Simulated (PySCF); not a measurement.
Si(Cl)2(Me)(SiH3), SMILES C[Si](Cl)(Cl)[SiH3] (PBE0/def2-SVP optimised geometry):

```
11

C     -0.707    -1.833     2.127
Si    -1.223    -0.057     1.913
Si    -0.432     1.034     0.000
Cl    -0.568     1.023     3.563
Cl    -3.298     0.026     1.866
H      0.390    -1.910     2.183
H     -1.135    -2.240     3.055
H     -1.063    -2.440     1.280
H     -0.933     2.440     0.000
H     -0.920     0.327    -1.224
H      1.063     1.034     0.000
```

Method: PBE0/def2-TZVP (PySCF).

Problem. What are the frontier orbital energies and the dipole moment?

Solution. HOMO-2 -9.37 eV, HOMO-1 -9.10 eV, HOMO -8.09 eV, LUMO -0.32 eV, LUMO+1 -0.20 eV; dipole moment 2.06 D.

On the same geometry PBE/def2-TZVP in PySCF gives HOMO-2 -7.95 eV, HOMO-1 -7.70 eV, HOMO -6.90 eV, LUMO -1.18 eV, LUMO+1 -1.06 eV; dipole moment 1.96 D.

Meta-Löwdin charges at PBE0/def2-TZVP: C1 -0.61, Si2 0.77, Si3 0.19, Cl4 -0.30, Cl5 -0.30, H6 0.14, H7 0.15, H8 0.14, H9 -0.06, H10 -0.07, H11 -0.07.
